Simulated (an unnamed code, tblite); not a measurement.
Forces on trans-[VBr2(NCMe)4]2+ (C₈H₁₂Br₂N₄V²⁺) at its r2SCAN-D4/def2-SVP geometry. The state is a doublet with charge 2.

The xTB rows come from tblite. Single mean-field runs in def2-TZVP are fitted with def2-universal-jkfit.

GFN1-xTB (tblite), largest force 1.37 eV/Å:

```xyz
27
positions Å, forces eV/Å
Br    0.439   -2.278   -0.085    0.143   -0.752   -0.029
Br   -0.440    2.283    0.086   -0.143    0.757    0.029
C    -0.300    0.060   -3.200    0.076   -0.009    0.737
C    -0.431    0.083   -4.632   -0.012   -0.006    0.018
C     0.301   -0.062    3.200   -0.080    0.017   -0.737
C     0.434   -0.092    4.632    0.012   -0.004   -0.018
C     3.142    0.619   -0.279   -0.723   -0.146    0.071
C     4.549    0.894   -0.398   -0.018    0.000   -0.013
C    -3.143   -0.612    0.278    0.725    0.137   -0.066
C    -4.550   -0.889    0.398    0.016    0.012    0.010
N    -0.193    0.042   -2.044   -0.128    0.018   -1.364
N     0.192   -0.038    2.044    0.132   -0.028    1.363
N     2.007    0.395   -0.181    1.338    0.267   -0.117
N    -2.008   -0.389    0.181   -1.339   -0.265    0.114
V    -0.001    0.003    0.000    0.000   -0.002    0.000
H     0.263   -0.645   -5.082   -0.201    0.223    0.138
H    -0.199    1.090   -5.013   -0.062   -0.302    0.117
H    -1.462   -0.181   -4.917    0.302    0.079    0.088
H    -0.038   -1.004    5.032    0.132    0.275   -0.122
H    -0.055    0.792    5.071    0.141   -0.267   -0.135
H     1.500   -0.089    4.909   -0.313    0.002   -0.085
H     5.130    0.049    0.004   -0.177    0.255   -0.113
H     4.800    1.808    0.164   -0.078   -0.278   -0.161
H     4.812    1.040   -1.458   -0.081   -0.045    0.311
H    -4.756   -1.924    0.081    0.065    0.312    0.090
H    -5.123   -0.193   -0.236    0.175   -0.211    0.181
H    -4.868   -0.762    1.445    0.098   -0.040   -0.307
```

GFN2-xTB (tblite), largest force 1.01 eV/Å:

```
Br 0.007 -0.046 -0.002
Br -0.007 0.048 0.002
C 0.027 -0.001 0.178
C 0.060 -0.015 0.753
C -0.029 0.005 -0.178
C -0.060 0.013 -0.753
C -0.174 -0.038 0.026
C -0.740 -0.143 0.053
C 0.177 0.028 -0.020
C 0.738 0.151 -0.056
N -0.095 0.013 -1.009
N 0.098 -0.021 1.008
N 0.990 0.198 -0.087
N -0.991 -0.196 0.083
V 0.000 0.001 0.000
H -0.199 0.213 0.155
H -0.064 -0.294 0.137
H 0.302 0.077 0.101
H 0.134 0.267 -0.139
H 0.139 -0.257 -0.154
H -0.312 0.000 -0.099
H -0.194 0.242 -0.114
H -0.097 -0.271 -0.161
H -0.094 -0.046 0.310
H 0.086 0.307 0.090
H 0.190 -0.198 0.182
H 0.110 -0.034 -0.306
```

PBE-D4/def2-TZVP (unnamed code), largest force 0.13 eV/Å:

```
Br 0.022 -0.127 -0.005
Br -0.022 0.129 0.005
C 0.012 0.002 0.081
C -0.005 0.000 -0.033
C -0.016 0.003 -0.081
C 0.006 -0.001 0.033
C -0.079 -0.019 0.012
C 0.032 0.008 -0.006
C 0.081 0.012 -0.007
C -0.033 -0.005 0.004
N -0.012 -0.003 -0.118
N 0.015 -0.003 0.118
N 0.115 0.027 -0.011
N -0.116 -0.025 0.007
V 0.000 0.000 0.000
H -0.027 0.029 0.009
H -0.009 -0.039 0.007
H 0.038 0.010 0.002
H 0.018 0.035 -0.007
H 0.019 -0.035 -0.010
H -0.039 0.000 -0.002
H -0.015 0.035 -0.016
H -0.002 -0.034 -0.022
H -0.001 -0.004 0.039
H 0.001 0.039 0.013
H 0.014 -0.029 0.025
H 0.003 -0.007 -0.038
```

Wall time with 27 atoms in the input: PBE-D4/def2-TZVP single point in the unnamed code, 9 s on one NVIDIA H100 GPU, with 2 threads of AMD EPYC 7R13. The time covers all that its run computed. The hosts and some GPUs were shared with other jobs. The unnamed code was a development build.
